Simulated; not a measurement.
Coulomb parameter of the 5f shell of the curium ion Cm2+ in the model configuration [Rn] 5f6 6d2, as a second difference U = [E(n + 0.5) + E(n - 0.5) - 2 E(n)] / (0.5)^2 with all orbitals relaxed. "Bare": the charge of the atom changes with n. "Screened": the 6d shell takes up the change at fixed total charge, which measures U(5f,5f) + U(6d,6d) - 2 U(5f,6d). Method: Dirac Kohn-Sham, PBE, spin-unpolarised, spherical densities, point nucleus; open shells are shared between the two j in proportion to 2j + 1; computed with a radial shooting solver on a logarithmic mesh with Libxc functionals.

case              configuration  E - E(n) (eV)
start              [Rn] 5f6 6d2          0.000
bare +0.5        [Rn] 5f6.5 6d2        -10.542
bare -0.5        [Rn] 5f5.5 6d2         13.959
screened +0.5  [Rn] 5f6.5 6d1.5         -3.954
screened -0.5  [Rn] 5f5.5 6d2.5          4.649

U(bare) = 13.667 eV, U(screened by 6d) = 2.782 eV.

Cost: 5 timed runs behind this needed 0.32 to 0.34 s of wall time each (median 0.33 s), on one thread (processor not recorded).
